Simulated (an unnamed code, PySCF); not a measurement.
Gas-phase reaction R1 → P1, each structure at its B3LYP-D3(BJ)/def2-TZVP stationary point, reached from a drawn start; harmonic modes at that level show minima.
P1, C3H8Cl (SMILES CCC.[Cl]) (charge 0, multiplicity 2):
```xyz
12

C      1.057     0.709    -0.485
C      0.002    -0.351    -0.292
C     -1.341     0.118     0.209
H      2.018     0.275    -0.762
H      0.753     1.390    -1.287
H      1.192     1.301     0.421
H      0.430    -1.089     0.558
H     -0.074    -1.037    -1.138
H     -2.012    -0.718     0.405
H     -1.238     0.703     1.124
H     -1.812     0.759    -0.545
Cl     1.026    -2.060     1.792
```
R1, C3H8Cl (SMILES CCC.[Cl]) (charge 0, multiplicity 2):
```xyz
12

C      0.7886     0.5930    -0.2148
C     -0.1758    -0.5444     0.0340
C     -1.5538    -0.0262     0.4617
H      1.8076     0.1585    -0.5328
H      0.5002     1.2428    -1.0420
H      1.0110     1.1851     0.6737
H      0.2246    -1.2032     0.8079
H     -0.2754    -1.1467    -0.8717
H     -2.2381    -0.8580     0.6374
H     -1.4876     0.5562     1.3829
H     -1.9910     0.6130    -0.3081
Cl     3.3896    -0.5699    -1.0282
```

P less R. No zero-point or thermal terms; open shells are unrestricted. One arrangement of each flexible species, with no search for the lowest. No counterpoise correction.

Run with the unnamed code with Gaussian orbitals; PySCF for the D3/D4 terms. All values are computed, each at the level named.

Task: One of these levels gives -19.0 kJ/mol for the reaction energy. Which one is it?
A. B3LYP-D4/def2-TZVPPD
B. PBE/def2-TZVPPD
C. wB97X-V/def2-TZVPPD
D. r2SCAN-D3(BJ)/def2-TZVPPD

Result: D, r2SCAN-D3(BJ)/def2-TZVPPD. The others give -17.1 (PBE/def2-TZVPPD), -13.6 (B3LYP-D4/def2-TZVPPD), -11.6 (wB97X-V/def2-TZVPPD)
